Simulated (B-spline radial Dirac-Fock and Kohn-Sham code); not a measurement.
Form factor and incoherent scattering function of Fe³⁺

System: Fe³⁺ in the configuration [Ar] 3d3 4s2 (not the ground configuration).

Calculated with an atomic code on a B-spline grid, using Dirac-Fock orbitals of the configuration average with a finite nucleus. f₀ is the Fourier transform of the spherical electron density, S the Waller-Hartree incoherent function, and s = sin θ/λ.

| s (Å⁻¹) | f₀ | S |
| --- | --- | --- |
| 0 | 23.000 | 0.000 |
| 0.05 | 22.642 | 0.523 |
| 0.1 | 21.668 | 1.758 |
| 0.15 | 20.317 | 3.118 |
| 0.2 | 18.833 | 4.333 |
| 0.25 | 17.375 | 5.447 |
| 0.3 | 16.009 | 6.531 |
| 0.35 | 14.745 | 7.584 |
| 0.4 | 13.576 | 8.575 |
| 0.45 | 12.498 | 9.488 |
| 0.5 | 11.517 | 10.325 |
| 0.6 | 9.858 | 11.803 |
| 0.7 | 8.606 | 13.044 |
| 0.8 | 7.701 | 14.068 |
| 0.9 | 7.048 | 14.906 |
| 1 | 6.554 | 15.604 |
| 1.1 | 6.149 | 16.203 |
| 1.2 | 5.786 | 16.734 |
| 1.4 | 5.097 | 17.660 |
| 1.6 | 4.423 | 18.447 |
| 1.8 | 3.789 | 19.108 |
| 2 | 3.226 | 19.655 |
| 2.5 | 2.211 | 20.611 |
| 3 | 1.662 | 21.187 |
| 3.5 | 1.377 | 21.573 |
| 4 | 1.213 | 21.864 |
| 5 | 0.996 | 22.288 |
| 6 | 0.813 | 22.566 |

f₀ starts at the number of electrons, 23, and has fallen to half at s ≈ 0.50 Å⁻¹. The sum of ⟨r²⟩ over the electrons is 19.93 bohr².
